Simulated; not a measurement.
Starting geometry of a relaxation: [TeO3F]−, start shape: square planar, trans F/O, O/O.

```xyz
5

Te     0.0000     0.0224     0.0000
O      1.8054     0.0224     0.0000
O      0.0000     1.8278     0.0000
O     -1.8054     0.0224     0.0000
F      0.0000    -1.8951     0.0000
```
Charge -1, spin multiplicity 1.

Q: What does the optimisation end at, by PBE0-D3(BJ)/def2-TZVPD with def2 ECPs, restricted?

A: After 6 energy evaluations the energy has fallen by 10.0 kcal/mol and the intended bonds are there, in a shape that is four-coordinate with largest angles of 180° and 164°, trans F/O, O/O. The end point (C2v): first-order saddle, 193i cm⁻¹. The lowest imaginary mode moves mainly O3, F5, O4, O2. The symmetry of the start probably held the run here.
Pushed off the saddle, the structure relaxes by a further 56.0 kcal/mol and now the bonds are those of the previous point, in a shape that is four-coordinate with largest angles of 116° and 116° (now against before: F–Te 1.91 against 2.01 Å; the formerly trans F–Te–O angle 102° against 180°). The end point (C3v): minimum.

Final distances Te1–O2 1.789 Å, Te1–O3 1.789 Å, Te1–O4 1.789 Å, Te1–F5 1.912 Å; angles at Te1 102, 102, 102, 116, 116, 116°.

Bonds are judged by distance (1.2 times the sum of covalent radii, 1.32 for bridging hydrogen, 1.5 where pieces are held stiffly; atoms across a flat four-ring of two O, N, S or halogen bridges, and doubly bridged s-block atoms, are not joined).
